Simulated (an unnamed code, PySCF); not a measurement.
Al2(mu-NH2)2(F)4 (Al2F4H4N2), SMILES [F][Al]([NH2])[F].[F][Al]([NH2])[F] (of the two monomers; the molecule is their bridged dimer), neutral, multiplicity 1. Atoms are numbered in the order given.

```xyz
12

Al     1.3892     0.0000     0.0022
Al    -1.3892     0.0000     0.0022
N      0.0000    -1.3552     0.0028
H      0.0000    -1.9669    -0.8177
H      0.0000    -1.9660     0.8239
F      2.2134     0.0000     1.4515
F      2.2118     0.0000    -1.4479
N      0.0000     1.3552     0.0028
H      0.0000     1.9669    -0.8177
H      0.0000     1.9660     0.8239
F     -2.2134     0.0000     1.4515
F     -2.2118     0.0000    -1.4479
```
Charge 0, spin multiplicity 1.

Coordinates come from a B3LYP-D3(BJ)/def2-SVP optimisation. The isomer is the one that the SMILES or the coordinates give; other isomers of the formula were not compared. The values are those of a single conformer.

Two levels are set side by side: PBE-D3(BJ)/def2-SVP (unnamed code) and B3LYP-D3(BJ)/def2-SVP (unnamed code). Each level has its own optimised geometry; the coordinates shown are those of the second. Frequencies come from the Hessian of PySCF at each geometry. Differences are taken from unrounded values.

| quantity | B3LYP-D3(BJ) |
|---|---|
| mean bond length (Å) | 1.639 |
| bond Al1–Al2 (Å) | 2.778 |
| bond Al1–N3 (Å) | 1.941 |
| bond Al1–F6 (Å) | 1.667 |
| bond Al1–F7 (Å) | 1.667 |
| bond Al1–N8 (Å) | 1.941 |
| bond Al2–N3 (Å) | 1.941 |
| bond Al2–N8 (Å) | 1.941 |
| bond Al2–F11 (Å) | 1.667 |
| bond Al2–F12 (Å) | 1.667 |
| bond N3–H4 (Å) | 1.023 |
| bond N3–H5 (Å) | 1.023 |
| bond N8–H9 (Å) | 1.023 |
| bond N8–H10 (Å) | 1.023 |
| highest harmonic wavenumber (cm⁻¹) | 3560 |
| mean harmonic wavenumber (cm⁻¹) | 981 |
| zero-point energy (kcal/mol) | 42.07 |

**Question.** What does PBE-D3(BJ) give, and how far is it from B3LYP-D3(BJ)? (An estimate is asked for; the answer gives what the named calculation found.)

**Answer.** 
```csv
quantity,PBE-D3(BJ),PBE-D3(BJ) minus B3LYP-D3(BJ)
mean bond length (Å),1.648,0.009
bond Al1–Al2 (Å),2.788,0.010
bond Al1–N3 (Å),1.950,0.010
bond Al1–F6 (Å),1.679,0.012
bond Al1–F7 (Å),1.679,0.012
bond Al1–N8 (Å),1.950,0.010
bond Al2–N3 (Å),1.950,0.010
bond Al2–N8 (Å),1.950,0.010
bond Al2–F11 (Å),1.679,0.012
bond Al2–F12 (Å),1.679,0.012
bond N3–H4 (Å),1.030,0.007
bond N3–H5 (Å),1.030,0.007
bond N8–H9 (Å),1.030,0.007
bond N8–H10 (Å),1.030,0.007
highest harmonic wavenumber (cm⁻¹),3497,-63
mean harmonic wavenumber (cm⁻¹),956,-25
zero-point energy (kcal/mol),40.98,-1.09
```

Exact exchange shortens and stiffens bonds; PBE has none. Differences between two approximate levels are no errors against the true value.
